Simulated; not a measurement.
The numbers below are computed, except where a source is named.
How relativity changes the ionisation of the fermium ion Fm+ ([Rn] 5f12 7s1) to Fm2+ ([Rn] 5f12). Spin-unpolarised spherical Kohn-Sham, PBE, point nucleus unless stated (finite: rms radius 5.8852 fm), a radial shooting solver on a logarithmic mesh with Libxc functionals. A level marked "c x" has the speed of light scaled by that factor and shares open shells by 2j + 1; other Dirac levels either fill j = l - 1/2 first or share by 2j + 1.

\begin{tabular}{lrrrrr}
level & E(Fm+) (hartree) & E(Fm2+) (hartree) & IE (eV) & HOMO & <r> HOMO (bohr) \\ \hline
non-rel. & -31287.4742 & -31287.0932 & 10.368 & 7s & 4.174 \\
scalar-rel. & -34733.4039 & -34732.9397 & 12.631 & 7s & 3.492 \\
scalar-rel., finite nucleus & -34692.4885 & -34692.0255 & 12.601 & 7s & 3.500 \\
Dirac, 2j+1 shares & -34922.9424 & -34922.4776 & 12.648 & 7s1/2 & 3.495 \\
Dirac, low j first & -34923.0041 & -34922.5395 & 12.641 & 7s1/2 & 3.496 \\
Dirac, 2j+1 shares, finite nucleus & -34880.9084 & -34880.4447 & 12.617 & 7s1/2 & 3.502 \\
Dirac, c x 2 & -31993.9889 & -31993.5943 & 10.737 & 7s1/2 & 4.038 \\
Dirac, c x 3 & -31590.2598 & -31589.8731 & 10.522 & 7s1/2 & 4.116 \\
Dirac, c x 100 & -31287.7393 & -31287.3583 & 10.368 & 7s1/2 & 4.174 \\
\end{tabular}

NIST Atomic Spectra Database: 12.4 eV (semi-empirical). The relativistic part of the total energy of Fm+ is -3593 hartree (Dirac, 2j+1 shares, finite nucleus), 11 % of the non-relativistic value. Spin polarisation and multiplet splitting of open shells are left out at every level.

Beside tabulated values, note that relativity, absent from the non-relativistic runs, is large for the heavy elements, and spin-unpolarised runs miss the spin-polarisation part of the exchange energy of open shells, and scalar-relativistic runs lack spin-orbit coupling.

Run times: 18 timed runs behind this took 0.15 to 0.26 s of wall time each (median 0.23 s), on one thread (processor not recorded).
